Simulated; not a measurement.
Spin polarisation of the 5f12 shell in Fm. Start: [Rn] 5f(up 6, down 6) 7s2; electrons of 5f are moved from spin down to spin up, other shells keep equal spins. Method: non-relativistic Kohn-Sham, r2SCAN, spin-polarised, spherical densities, point nucleus; meta-GGA in the generalised Kohn-Sham scheme; computed with a radial shooting solver on a logarithmic mesh with Libxc functionals.

| moment (Bohr magnetons) | E - E(0) (eV) | e(5f up) (eV) | e(5f down) (eV) | 7s down minus up (eV) |
|---|---|---|---|---|
| 0 | 0.000 | -14.385 | -14.385 | 0.000 |
| 0.5 | -0.053 | -14.593 | -14.172 | 0.017 |
| 1 | -0.211 | -14.797 | -13.954 | 0.035 |
| 1.5 | -0.474 | -14.996 | -13.731 | 0.052 |
| 2 | -0.843 | -15.190 | -13.503 | 0.070 |

At moment 2 the spin-polarisation energy is -0.843 eV and the 5f exchange splitting 1.686 eV, that is 0.843 eV per Bohr magneton; E = -I m^2/4 would give I = 0.843 eV.

Run times: 5 timed runs behind this took 0.25 s of wall time each, on one thread (processor not recorded).
